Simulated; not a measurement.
Geometry optimisation, UKS PBE-D4/6-31G*.

Input:

```yaml
crystal:
  periodic: [false, false, false]
  atoms:
    - { symbol: "N", position_ang: [0.0025, -1.1674, 1.6329] }
    - { symbol: C, position_ang: [0.0602, -0.5661, 0.2788] }
    - { symbol: F, position_ang: [1.0771, -1.1903, -0.3933] }
    - { symbol: O, position_ang: [0.3956, 0.8274, 0.3779] }
    - { symbol: Al, position_ang: [0.203, 1.6304, -1.2991] }
    - { symbol: H, position_ang: [-0.2508, -2.1281, 1.5266] }
    - { symbol: H, position_ang: [-0.8529, -0.6894, 2.087] }
    - { symbol: H, position_ang: [0.38858, 0.96376, 1.35844] }
    - { symbol: H, position_ang: [-1.196, 2.2308, -1.7441] }
    - { symbol: H, position_ang: [1.4953, 1.7439, -2.1903] }
magnetization:
  spin_polarized: true
basis:
  gaussian: { orbitals: "6-31G*" }
hamiltonian:
  xc: pbe
  dispersion: d4
relax:
  f_tol: 0.02
  max_steps: 50
output:
  orbitals: {}
```

Command:

```bash
$ dft run input.yaml --threads 2 --pin off --max-ram 3072MiB --backend cpu --events-out ev --progress --plain --runs-dir out
```

Task: Where does it end, and by what steps?

Result: The run converged. After 36 steps the energy has fallen by 3.406 eV; H9 moved furthest, 1.93 Å. Parted: C2–O4 (1.44 → 3.17 Å). Joined: C2–Al5 (2.71 → 2.12 Å).

```json
{"step": "0", "energy less start (eV)": "0.0000", "largest force component (eV/Å)": "3.728", "accepted": "yes"}
{"step": "2", "energy less start (eV)": "-1.6016", "largest force component (eV/Å)": "1.317", "accepted": "yes"}
{"step": "4", "energy less start (eV)": "-2.3809", "largest force component (eV/Å)": "0.976", "accepted": "yes"}
{"step": "6", "energy less start (eV)": "-2.6010", "largest force component (eV/Å)": "0.827", "accepted": "yes"}
{"step": "8", "energy less start (eV)": "-2.6938", "largest force component (eV/Å)": "0.658", "accepted": "yes"}
{"step": "10", "energy less start (eV)": "-2.7152", "largest force component (eV/Å)": "0.915", "accepted": "no"}
{"step": "12", "energy less start (eV)": "-2.7894", "largest force component (eV/Å)": "0.125", "accepted": "yes"}
{"step": "14", "energy less start (eV)": "-2.7930", "largest force component (eV/Å)": "0.179", "accepted": "yes"}
{"step": "16", "energy less start (eV)": "-2.8035", "largest force component (eV/Å)": "0.162", "accepted": "yes"}
{"step": "18", "energy less start (eV)": "-2.8639", "largest force component (eV/Å)": "0.728", "accepted": "yes"}
{"step": "20", "energy less start (eV)": "-3.0777", "largest force component (eV/Å)": "2.053", "accepted": "yes"}
{"step": "22", "energy less start (eV)": "-3.2677", "largest force component (eV/Å)": "0.476", "accepted": "yes"}
{"step": "24", "energy less start (eV)": "-3.3452", "largest force component (eV/Å)": "0.542", "accepted": "yes"}
{"step": "26", "energy less start (eV)": "-3.3820", "largest force component (eV/Å)": "0.317", "accepted": "yes"}
{"step": "28", "energy less start (eV)": "-3.3909", "largest force component (eV/Å)": "0.192", "accepted": "yes"}
{"step": "30", "energy less start (eV)": "-3.4014", "largest force component (eV/Å)": "0.180", "accepted": "yes"}
{"step": "32", "energy less start (eV)": "-3.4037", "largest force component (eV/Å)": "0.200", "accepted": "yes"}
{"step": "34", "energy less start (eV)": "-3.4060", "largest force component (eV/Å)": "0.069", "accepted": "yes"}
{"step": "36", "energy less start (eV)": "-3.4064", "largest force component (eV/Å)": "0.013", "accepted": "yes"}
```

```xyz
10
Properties=species:S:1:pos:R:3
N -0.693 -1.338 0.634
C 0.424 -0.764 0.244
F 1.457 -1.600 0.304
O 1.525 2.205 0.342
Al 0.331 1.222 -0.488
H -0.768 -2.321 0.920
H -1.527 -0.740 0.616
H 1.200 2.670 1.133
H -1.242 1.366 -0.016
H 0.615 0.955 -2.055
```

Time of the run: 2.3 min on 2 threads of Intel(R) Xeon(R) Platinum 8259CL CPU @ 2.50GHz (Skylake/Cascade Lake), on a shared host, peak memory 0.24 GiB.
